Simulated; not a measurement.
Start from `B[Se]C(C)O` and change one atom or group to get `CC(O)C#N`.

PBE0-D4/def2-TZVP geometries, multiplicity 1. Each molecule was computed in one conformer, which needn't be the lowest.

Scalar relativity is left out up to krypton.

```json
{"property": "HOMO energy (PBE/def2-TZVPP) / eV", "`B[Se]C(C)O`": "-6.38"}
{"property": "HOMO energy (B3LYP/def2-TZVPP) / eV", "`B[Se]C(C)O`": "-7.31"}
{"property": "HOMO energy (ωB97M-V/def2-TZVPP) / eV", "`B[Se]C(C)O`": "-9.69"}
{"property": "LUMO energy (PBE/def2-TZVPP) / eV", "`B[Se]C(C)O`": "-2.21"}
{"property": "HOMO–LUMO gap (PBE0/def2-TZVPP) / eV", "`B[Se]C(C)O`": "6.22"}
{"property": "LUMO energy (ωB97M-V/def2-TZVPP) / eV", "`B[Se]C(C)O`": "0.56"}
```

Task: Give the same properties after the change, and the shifts. (An estimate is asked.)

Result: Computed: 
| property | `CC(O)C#N` | shift |
| --- | --- | --- |
| HOMO energy (PBE/def2-TZVPP) / eV | -7.25 | -0.87 |
| HOMO energy (B3LYP/def2-TZVPP) / eV | -8.71 | -1.40 |
| HOMO energy (ωB97M-V/def2-TZVPP) / eV | -11.40 | -1.71 |
| LUMO energy (PBE/def2-TZVPP) / eV | -0.97 | 1.24 |
| HOMO–LUMO gap (PBE0/def2-TZVPP) / eV | 9.03 | 2.81 |
| LUMO energy (ωB97M-V/def2-TZVPP) / eV | 1.80 | 1.24 |

With PBE0 the HOMO falls by 1.42 eV and the LUMO rises by 1.39 eV, so the gap widens by about 2.81 eV. PBE moves the HOMO by -0.87 eV and ωB97M-V by -1.71 eV.

B3LYP here is the variant with VWN-RPA as its local correlation; programs differ in this.

Spin–orbit coupling is left out; it splits and shifts lone-pair levels of the heavy atoms by tenths of an eV.

Positive LUMOs are unbound, so they and the gaps depend on the basis.

Wall times of runs on species here (10 to 12 atoms): PBE0-D4/def2-TZVPP single point (2 runs), 3.4 to 3.7 s each on 2 to 4 threads; B97M-V/def2-TZVPP single point, 13 s on 2 threads; wB97M-V/def2-TZVPP single point (2 runs), 14 to 15 s each on 2 to 4 threads; PBE0-D4/def2-TZVP relaxation (2 runs), 33 s to 4 min each on 2 to 4 threads; PBE0-D4/def2-TZVP vibrational analysis, 3 min on 2 threads. The processor was Arm Neoverse V1. The hosts were shared with other jobs. The program was a development build.
